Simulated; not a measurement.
The mean radii <r> (bohr) of the occupied orbitals of an atom or ion are listed with their occupations. Method: Dirac Kohn-Sham, B86b exchange with PBE correlation, spin-unpolarised, spherical densities, finite nucleus; Fermi nuclear charge, rms radius of each element as measured or else 0.836 A^(1/3) + 0.57 fm; computed with a radial shooting solver on a logarithmic mesh with Libxc functionals.

orbital     occ.      <r>
1s1/2          2  0.01162
2s1/2          2  0.04784
2p1/2          2  0.03804
2p3/2          4  0.04974
3s1/2          2   0.1253
3p1/2          2   0.1168
3p3/2          4   0.1377
3d3/2          4   0.1180
3d5/2          6   0.1240
4s1/2          2   0.2698
4p1/2          2   0.2663
4p3/2          4   0.3056
4d3/2          4   0.2986
4d5/2          6   0.3097
4f5/2          6   0.2911
4f7/2          8   0.2964
5s1/2          2   0.5418
5p1/2          2   0.5550
5p3/2          4   0.6308
5d3/2          4   0.6734
5d5/2          6   0.6957
6s1/2          2    1.039
5f5/2    2.57143   0.8009
5f7/2    3.42857   0.8122

Name the element and its charge. Open shells, if any, are shared by 2j + 1.

Answer. Z = 102, nobelium, charge +16: No16+ in [Hg] 5f6. The 1s radius gives Z: for a bare nucleus <r> = (2 gamma + 1)/(2Z) with gamma = sqrt(1 - (Z/c)^2), 0.01145 bohr for Z = 102, and screening makes it slightly larger (0.01162 here). The occupations add up to 86, and the charge is Z minus that.

Timing: the run behind this took 0.17 s (wall time) on one thread of Arm Neoverse V2. The host was shared with other jobs.
